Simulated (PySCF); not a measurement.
# C₆ coefficients of unlike pairs at UHF

Calculated with PySCF 2.14 from the dipole response of each species, C₆(A,B) = (3/π) ∫ α_A(iu) α_B(iu) du, in atomic units, from isotropic polarisabilities. For ions this is the dispersion term alone; charge-induced terms of lower order in 1/R come first.

```csv
species,configuration,basis,relativity,α (bohr³),C₆ (like pair)
C⁺,[He] 2s2 2p1 (2P),"x2c-TZVPPall with one added diffuse shell each of s, p, d type (6s4p3d1f)",spin-free X2C,6.266,14.83
B²⁺,[He] 2s1 (2S),aug-cc-pwCVDZ (5s4p2d),none,7.921,11.09
Fr⁻,[Rn] 7s2 (1S),"aug-cc-pwCVTZ-X2C with one added diffuse shell each of s, p, d, f type (13s12p10d6f)",spin-free X2C,3302,173100
Co²⁺,[Ar] 3d7 (4F),aug-cc-pVDZ (7s6p4d2f),none,2.841,7.919
```

Problem. Estimate C₆ for Co²⁺ with B²⁺.

Solution. The integral gives 6.814. The combination rule 2 C_A C_B / (C_A α_B/α_A + C_B α_A/α_B) gives 6.741 and the geometric mean 9.372.

No spin-orbit coupling is included.

The other pairs:

```
     pair     C₆
 Co²⁺, C⁺  9.759
  Fr⁻, C⁺  719.9
  B²⁺, C⁺  11.93
 Fr⁻, B²⁺  840.5
Co²⁺, Fr⁻  349.1
```
